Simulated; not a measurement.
The same group exchange along the group O, S, Se.

Isolated molecules relaxed with PBE0-D4/def2-TZVP; ΔE leaves out vibrations. CCSD(T)/CBS adds triple-zeta CCSD(T) − MP2 to the extrapolated MP2 energy (def2 sets, frozen cores). DFT in def2-TZVPP. For Se outer-core shells are correlated without core-valence functions, which leaves a few kJ/mol of doubt a bond. Scalar relativity is left out up to krypton. Each species was taken in one conformer, which may not be the lowest.

| reaction | RPA@PBE/def2-TZVPP (eV) | CCSD(T)/CBS(def2) (eV) |
| --- | --- | --- |
| `O[CH2][Zn][F]` + `CC(C)C` → `C[CH](C)[Zn][F]` + ethanol | -0.12 | -0.10 |
| `[F][Zn][CH2]S` + `CC(C)C` → `C[CH](C)[Zn][F]` + `CCS` | 0.14 | 0.17 |
| `[F][Zn][CH2][SeH]` + `CC(C)C` → `C[CH](C)[Zn][F]` + `CC[SeH]` | 0.22 | 0.24 |

Largest T1 diagnostic: 0.016, for `O[CH2][Zn][F]`.

Wall-clock times of runs on species here: PBE0-D4/def2-TZVP vibrational analysis (8 runs), 50 s to 2.6 min each. They ran on 2 to 8 threads of various Arm Neoverse and Intel Xeon processors (where recorded). Some shared hosts; development build.
